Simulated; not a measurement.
Consider the silylene formation by 1,1-elimination: `CB[SiH](O)I` → `CBI` + `O[SiH]`.

Gas-phase electronic energies from the program, PBE0-D4/def2-TZVP geometries. CCSD(T)/CBS adds triple-zeta CCSD(T) − MP2 to the extrapolated MP2 energy (def2 sets, frozen cores). This one scheme is used for every species. DFT in def2-TZVPP. B3LYP here is the variant with VWN-RPA as its local correlation; programs differ in this. def2 core potentials past Kr. For I outer-core shells are correlated without core-valence functions, which leaves a few kJ/mol of doubt a bond. Each species was taken in one conformer, which may not be the lowest.

(1) Is it downhill or uphill in electronic energy at CCSD(T)/CBS, and by how much? (An estimate is asked.)

(2) What do these levels give: B3LYP-D4, r2SCAN, B3LYP, HF/def2-TZVPP, HF/def2-QZVPP, HF/CBS(def2)? (Best estimate.)

Largest T1 diagnostic among the species: 0.016.

Answers

(1) The program gave: Uphill: ΔE = +1.96 eV.

(2) The calculation gave: B3LYP-D4 1.93, r2SCAN 2.14, B3LYP 1.74, HF/def2-TZVPP 1.78, HF/def2-QZVPP 1.77, HF/CBS(def2) 1.77 eV.

The D4 term adds +0.19 eV with B3LYP and +0.11 eV with PBE0; it sums over pairs of atoms, weighted by their polarisabilities, and B3LYP, whose exchange is more repulsive, gets the larger term. In def2-TZVPP, CCSD(T) changes the Hartree–Fock value by +0.06 eV (the triples alone add +0.02 eV) and MP2 changes it by +0.22 eV. From PBE to PBE0 (25 % exact exchange), in def2-TZVPP and without D4, ΔE moves by +0.13 eV.

Wall times of runs on species here (4 to 11 atoms): PBE0-D4/def2-TZVPP single point (3 runs), 0.3 to 3.2 s each on 2 to 4 threads; CCSD(T)/def2-QZVPP single point, 8.5 s on 4 threads; MP2/def2-QZVPP single point (2 runs), 9 to 22 s each on 2 to 4 threads; CCSD(T)/def2-TZVPP single point (3 runs), 1 s to 4.7 min each on 2 to 4 threads. The processor was Arm Neoverse V2 (where recorded). Some hosts were shared, so the times are rough. The program was a development build.
